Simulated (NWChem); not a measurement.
```tsv
	SMILES	formula	geometry optimised at
A	[GeH3][InH2]	InGeH5	PBE0/def2-SVP
B	O1CB(O)C1	C2H5BO2	PBE0/def2-SVP
C	[OH][In]([OH])[I]	InH2O2I	PBE0/def2-SVP
D	[SeH][Mg][GeH3]	MgGeH4Se	PBE0/def2-SVP
```

Question: Rank by dipole moment, lowest first, as NWChem gives it at r2SCAN/def2-SVP; def2 core potentials past Kr. Flexible species stand in one conformer each, which need not be the lowest.

Answer: A (0.33 D), D (0.63 D), C (1.45 D), B (2.81 D)
